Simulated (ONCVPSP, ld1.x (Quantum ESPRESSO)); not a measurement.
Pseudopotentials across the periodic table

Generated with ld1.x 7.5 (TM, RRKJ, ultrasoft, PAW), atompaw 4.2 or ONCVPSP 4.0.1. The cutoff is in Ry: for ld1.x and atompaw files where the sum of valence levels is converged to 10 mRy in a Bessel basis, for ONCV files where the hardest occupied wave has 1 mHa per electron of residual kinetic energy. The error is the largest all-electron minus pseudo excitation energy over each file’s own four to seven test configurations (ionisations up to +4, promotions, holes and added fractions of an electron), all of which were solved. The labels leave out finer settings (local radius, basis sizes, second energies), which also bear on the numbers. Spin-polarised tests are not counted. The rows are a selection from randomly drawn settings: files with unsolved tests, undetermined cutoffs or missed reference levels are left out.

A true bound ghost makes a file unfit for plane-wave use even where its test errors are small: the radial tests pick states by their node count and pass the ghost by.

| element | potential | cutoff (Ry) | largest error (meV) | bound ghosts |
| --- | --- | --- | --- | --- |
| Be | ONCV, LDA (Perdew-Wang 92), scalar-relativistic, rc 0.60/0.55/0.65 (spd), local smoothed, core correction no, reference 1s2 2s1, qcut 18.6/15.4/12.5, projectors 2/1/2 | 265 | +0.9 | none |
| Ru | ONCV, revPBE, scalar-relativistic, rc 1.45/1.55/1.95 (spd), local smoothed, core correction yes, reference 4s2 4p6 4d7 5s1, qcut 6.8/10.4/8.1, projectors 2/3/2 | 82 | +3.7 | none |
| Xe | ONCV, PBE, scalar-relativistic, rc 1.50/1.85/1.90 (spd), local smoothed, core correction no, reference 5s2 5p6, qcut 3.9/3.7/6, projectors 2/1/3 | 32 | +3.8 | d |
| Sm | ONCV, LDA (Perdew-Zunger), scalar-relativistic, rc 2.45/2.55/2.50 (spd), local smoothed, core correction yes, reference 5s2 5p6 5d1 6s2, qcut 5/6.2/3.8, projectors 2/2/2 | 18 | -37 | none |
| Cf | ONCV, PBE, scalar-relativistic, rc 1.55/1.70/1.50/1.50 (spdf), local smoothed, core correction no, reference 5f9 6s2 6p6, qcut 4.8/4.3/6.5/9.6, projectors 2/2/3/1 | 152 | -86 | d, s |

Question: Fill in the row for Kr: TM, LDA (PZ), scalar-relativistic, rc 1.05/1.45 (sp), local smoothed, core correction yes, reference 4s2 4p6.

Answer: cutoff 120 Ry, largest error +365 meV, bound ghosts: s, d.

Question: Fill in the row for Ti: ONCV, PBE, fully relativistic, rc 1.50/1.80/1.50 (spd), local smoothed, core correction yes, reference 3s2 3p6 3d2 4s1 4p1, qcut 9.9/8.6/8.4, projectors 2/3/1.

Answer: cutoff 63 Ry, largest error +10 meV, bound ghosts: none.

Time and hardware: 7 timed runs behind this took 2.7 to 5.7 s of wall time each (median 3.6 s), on one thread (processor not recorded).
